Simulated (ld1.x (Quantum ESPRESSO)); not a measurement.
## Building the TM semilocal potential for gadolinium (PBE, scalar-relativistic).

| Item | Value |
| --- | --- |
| Element | gadolinium (Gd) |
| Generator | ld1.x (Quantum ESPRESSO) 7.5 |
| Type | norm-conserving Troullier–Martins (semilocal form) |
| Functional | PBE |
| Relativity | scalar-relativistic |
| Frozen core | [Xe] |
| Valence charge | 10 |
| Reference configuration | 4f7 5d1 6s1.75 6p0.25 |
| Partial waves | 6s (bound): rc 3.75 bohr; 6p (bound): rc 3.00 bohr; 5d (bound): rc 3.20 bohr; 4f (bound): rc 1.15 bohr |
| Local potential | the f channel |
| Core correction | Bessel-smoothed model core inside 1.20 bohr |

Task: Estimate the cutoffs (Ry, on a coarse ladder) from which the occupation-weighted sum of valence levels, in a spherical-Bessel basis at the reference potential, stays within 10 and 1 mRy of its value at 400 Ry.

Result: 260 Ry and over 300 Ry.

Task: Which valence shell sets the plane-wave cutoff?

Result: 4f: its level needs 300 Ry to come within 1 mRy, against 18 Ry for 5d.

Task: Tests: 4f7 5d1 6s2 6p0; 4f7 5d1 6s1 6p0; 4f7 5d1 6s0 6p0; 4f7 5d1 6s0 6p1; 4f7 5d1 6s1.5 6p0; 4f6 5d2 6s1 6p0; 4f6 5d0 6s0 6p0. Which has the largest error in its energy relative to the reference configuration, and how large is it?

Result: 4f6 5d0 6s0 6p0, with -2699 meV (all-electron minus pseudo) on +81.36 eV.

Cost: the run behind this took 2.6 s on one thread (processor not recorded).
